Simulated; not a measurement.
The numbers below are computed, except where a source is named.
Correlation energies from several functionals, in hartree. Species: Xe3+ [Kr] 4d10 5s2 5p3; Cm+ [Rn] 5f7 7s2; Li [He] 2s1; Pb3+ [Xe] 4f14 5d10 6s1. Level of theory: non-relativistic Kohn-Sham, PBE, spin-polarised, spherical densities, point nucleus (a radial shooting solver on a logarithmic mesh with Libxc functionals). Every spin shell is full or empty, so the densities are truly spherical. Functionals are evaluated on that one density, not self-consistently.

| functional | Xe3+ | Cm+ | Li | Pb3+ |
|---|---|---|---|---|
| PW92 | -5.0070 | -10.091 | -0.15072 | -8.4093 |
| VWN5 | -5.0292 | -10.130 | -0.15140 | -8.4437 |
| PZ | -5.0038 | -10.095 | -0.15009 | -8.4161 |
| Chachiyo | -4.9421 | -9.9791 | -0.14757 | -8.3196 |
| PBE | -2.7869 | -6.0119 | -0.051003 | -4.9501 |
| PBEsol | -3.1530 | -6.7100 | -0.064390 | -5.5344 |
| LYP | -2.6258 | -5.1890 | -0.053766 | -4.3572 |
| P86 | -3.1622 | -6.7472 | -0.052195 | -5.5539 |
| PW91 | -3.0163 | -6.4404 | -0.057132 | -5.3119 |
| AM05 | -4.6734 | -9.5430 | -0.13163 | -7.9326 |
| OP (B88) | -2.5475 | -5.0955 | -0.061891 | -4.2827 |
| TPSS | -2.7874 | -6.0098 | -0.049222 | -4.9465 |
| r2SCAN | -2.8008 | -6.0941 | -0.046039 | -4.9813 |
| B95 | -3.4290 | -7.5208 | -0.054075 | -6.1610 |
| Tao-Mo | -2.6954 | -5.8963 | -0.034623 | -4.8420 |

Timing: 4 timed runs behind this took 0.08 to 0.31 s of wall time each, on one thread (processor not recorded).
